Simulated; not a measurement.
Species: Re+. Configuration: [Xe] 4f14 5d5 6s1 (the NIST ground configuration). All-electron calculation, scalar-relativistic Kohn-Sham, revPBE, spin-polarised, spherical densities, finite nucleus; open shells are filled with parallel spins first (spin-orbit coupling, left out, can overturn this in heavy ions); Fermi nuclear charge, rms radius 5.3698 fm. Program: a radial shooting solver on a logarithmic mesh with Libxc functionals.

Unscreened Slater integrals over Kohn-Sham orbitals (hartree). They are taken over the spin-up orbitals. Empty in this configuration: 6p.

integral       value
F0(6s,6s)    0.32193
F0(6s,5d)    0.37215
G2(6s,5d)    0.10636
F0(6s,4f)    0.42287
G3(6s,4f)   0.012748
F0(6s,5p)    0.39919
G1(6s,5p)   0.031808
F0(6s,6p)    0.27185
G1(6s,6p)    0.16171
F0(5d,5d)    0.49474
F2(5d,5d)    0.25287
F4(5d,5d)    0.16540
F0(5d,4f)    0.64760
F2(5d,4f)    0.14198
F4(5d,4f)   0.065324
G1(5d,4f)   0.051966
G3(5d,4f)   0.045628
G5(5d,4f)   0.035639
F0(5d,5p)    0.58102
F2(5d,5p)    0.27561
G1(5d,5p)    0.32282
G3(5d,5p)    0.19825
F0(5d,6p)    0.29628
F2(5d,6p)    0.10059
G1(5d,6p)   0.056050
G3(5d,6p)   0.042703
F0(4f,4f)     1.5814
F2(4f,4f)    0.76772
F4(4f,4f)    0.48506
F6(4f,4f)    0.34995
F0(4f,5p)    0.90987
F2(4f,5p)    0.28695
G2(4f,5p)    0.12312
G4(4f,5p)   0.099967
F0(4f,6p)    0.32265
F2(4f,6p)   0.030801
G2(4f,6p)  0.0075772
G4(4f,6p)  0.0068772
F0(5p,5p)    0.74136
F2(5p,5p)    0.39918
F0(5p,6p)    0.30971
F2(5p,6p)   0.066388
G0(5p,6p)   0.012093
G2(5p,6p)   0.016178
F0(6p,6p)    0.24187
F2(6p,6p)    0.12971

Derived for the open shells (J is the average intra-shell exchange parameter used in DFT+U). 5d: Racah B = F2/49 - 5 F4/441 = 0.003285 hartree, C = 35 F4/441 = 0.01313 hartree, C/B = 4.00, F4/F2 = 0.654, J = (F2 + F4)/14 = 0.02988 hartree.

The calculation behind this took 0.42 s (wall time) on one thread (processor not recorded).
